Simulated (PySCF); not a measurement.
Species: C₂H₉NSeSi.
Bonds: C1–N2, N2–C3, N2–Si4, Si4–Se5. Hydrogens: H6, H7, H8 on C1; H9, H10, H11 on C3; H12, H13 on Si4; H14 on Se5.

Level of theory: PBE0-D3(BJ)/def2-SVP geometry optimisation, gas phase in PySCF 2.14.0.

Problem. Give the optimised bond lengths and angles.

Solution. 
```
                  bond  length (Å)
          C1–N2, N2–C3       1.441
                N2–Si4       1.726
               Si4–Se5       2.296
C1–H6 and 5 like bonds       1.105
      Si4–H12, Si4–H13       1.495
               Se5–H14       1.470
```

Bonds in one row agree within 0.01 Å and their mean is given. A selection of angles:
```
      angle  degrees
   N2–C1–H6    111.0
   H6–C1–H7    107.2
   C1–N2–C3    114.7
  C1–N2–Si4    122.8
  C3–N2–Si4    121.7
   N2–C3–H9    112.6
  N2–C3–H11    110.4
 N2–Si4–Se5    109.8
 N2–Si4–H12    116.0
 N2–Si4–H13    105.6
Se5–Si4–H12    104.3
Se5–Si4–H13    111.6
H12–Si4–H13    109.7
Si4–Se5–H14     93.1
```

Dihedral angles: C1–N2–Si4–Se5 -136° (anticlinal); H14–Se5–Si4–N2 -128° (anticlinal). The mirror-image conformer, all signs reversed, is as good.

Se5 (selenium bonded to Si and H) is bent (angle 93.1°). Si4 (SiH2 silicon) is distorted tetrahedral (angles from 104.3° to 116.0°). N2 (silicon-bound nitrogen) is almost planar (angles 122.8°, 121.7° and 114.7°, sum 359.2°, 0.08 Å off the plane of its three neighbours). Of the pairs four or more bonds apart, H8···H13 is among the closest relative to their van der Waals radii: 2.39 Å, 100 % of the sum of Bondi's values.

Point group: C1 (no symmetry element, even within 0.4 Å). No frequency check. The numbers are those of one conformer (C1–N2–Si4–Se5 -136°, N2–Si4–Se5–H -128°).

Time: 2.7 min; peak memory 0.59 GiB. Hardware: one thread of an Arm Neoverse V1, no GPU, on a shared host. This is the geometry optimisation.
